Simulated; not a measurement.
Consider the ligand exchange at the Si–O bond: `[OH][Ga]([F])[O][SiH3]` + `C[SiH](N)[AlH2]` → `C[SiH]([AlH2])N[SiH3]` + `[OH][Ga]([OH])[F]`.

Isolated molecules relaxed with PBE0-D4/def2-TZVP; ΔE leaves out vibrations. CCSD(T)/CBS adds triple-zeta CCSD(T) − MP2 to the extrapolated MP2 energy (def2 sets, frozen cores). DFT in def2-TZVPP. B3LYP here is the variant with VWN-RPA as its local correlation; programs differ in this. For Ga outer-core shells are correlated without core-valence functions, which leaves a few kJ/mol of doubt a bond. Scalar relativity is left out up to krypton. Each species was taken in one conformer, which may not be the lowest. Close contacts that the SMILES don't draw, and that count in the energies: H···Al 2.00 Å in `C[SiH]([AlH2])N[SiH3]`.

`[OH][Ga]([F])[O][SiH3]`:

Cartesian coordinates in Å:
```
O -0.650 0.845 -2.708
Ga 0.032 0.008 -1.318
F 1.172 -1.293 -1.571
O -0.401 0.442 0.321
Si -0.036 -0.025 1.850
H -0.324 0.502 -3.544
H -0.375 -1.458 2.059
H -0.832 0.811 2.782
H 1.413 0.168 2.127
```

`C[SiH](N)[AlH2]`:

```xyz
12

C     0.049   -1.624    0.615
Si   -0.533    0.056   -0.014
N    -0.567    1.316    1.173
Al    0.827    0.887   -1.893
H     1.083   -1.589    0.965
H    -0.577   -1.962    1.446
H    -0.016   -2.376   -0.178
H    -1.950   -0.144   -0.450
H     0.271    1.830    1.390
H    -1.174    1.260    1.975
H     0.719    0.273   -3.358
H     1.868    2.075   -1.672
```

`C[SiH]([AlH2])N[SiH3]`:

```xyz
15

C     0.987   -0.260   -2.189
Si    0.940   -0.240   -0.314
Al    0.317    1.875    0.799
N    -0.420   -1.211    0.252
Si   -1.478   -0.606    1.439
H     0.087    0.193   -2.611
H     1.853    0.299   -2.553
H     1.070   -1.282   -2.570
H     2.218   -0.872    0.145
H    -0.512    2.964   -0.016
H     0.874    2.242    2.244
H    -0.511   -2.174   -0.041
H    -1.191   -0.979    2.848
H    -2.913   -0.861    1.155
H    -1.322    0.912    1.412
```

`[OH][Ga]([OH])[F]`:

```xyz
6

O     1.263   -0.552   -0.606
Ga   -0.255    0.217   -0.125
O    -0.985    0.002    1.465
F    -1.081    1.241   -1.268
H     1.529   -0.335   -1.503
H    -0.472   -0.574    2.037
```

(1) Is it downhill or uphill in electronic energy at CCSD(T)/CBS, and by how much? (Best estimate.)

(2) What do these levels give: PBE0-D4, B3LYP-D4, ωB97X-V, PBE0, B3LYP, MP2/def2-TZVPP, SCS-MP2/def2-TZVPP, CCSD(T)/def2-TZVPP, HF/def2-QZVPP, MP2/def2-QZVPP, HF/CBS(def2), CCSD/CBS(def2)? (An estimate is asked.)

Largest T1 diagnostic among the species: 0.014.

## Answers

(1) The program gave: Uphill: ΔE = +23.3 kJ/mol.

(2) Computed: PBE0-D4 14.2, B3LYP-D4 26.4, ωB97X-V 24.6, PBE0 19.1, B3LYP 35.5, MP2/def2-TZVPP 24.1, SCS-MP2/def2-TZVPP 31.2, CCSD(T)/def2-TZVPP 25.1, HF/def2-QZVPP 59.3, MP2/def2-QZVPP 23.4, HF/CBS(def2) 59.4, CCSD/CBS(def2) 28.5 kJ/mol.

In def2-TZVPP, CCSD(T) changes the Hartree–Fock value by −33.4 kJ/mol (the triples alone add −5.2 kJ/mol) and MP2 changes it by −34.4 kJ/mol. From PBE to PBE0 (25 % exact exchange), in def2-TZVPP and without D4, ΔE moves by +4.0 kJ/mol.

Wall-clock times of runs on species here (6 to 15 atoms): PBE0-D4/def2-TZVPP single point (4 runs), 2.2 to 5.5 s each on 2 to 4 threads, plus one NVIDIA H100 GPU for one of the runs; B3LYP-D4/def2-TZVPP single point (4 runs), 2.3 to 6.5 s each on 2 to 4 threads, plus one NVIDIA H100 GPU for one of the runs; wB97X-V/def2-TZVPP single point (4 runs), 2.7 to 14 s each on 2 to 4 threads, plus one NVIDIA H100 GPU for one of the runs; PBE0-D4/def2-TZVP relaxation (4 runs), 20 s to 2.6 min each on 2 to 4 threads, plus one NVIDIA H100 GPU for one of the runs; CCSD(T)/def2-TZVPP single point (4 runs), 5.5 s to 1.9 min each on 2 to 4 threads, plus one NVIDIA H100 GPU for one of the runs; PBE0-D4/def2-TZVP vibrational analysis (2 runs), 1.8 min each on 2 to 4 threads. They ran on various AMD EPYC, Arm Neoverse and Intel Xeon processors (where recorded). Some hosts and some GPUs were shared, and the program was a development build.
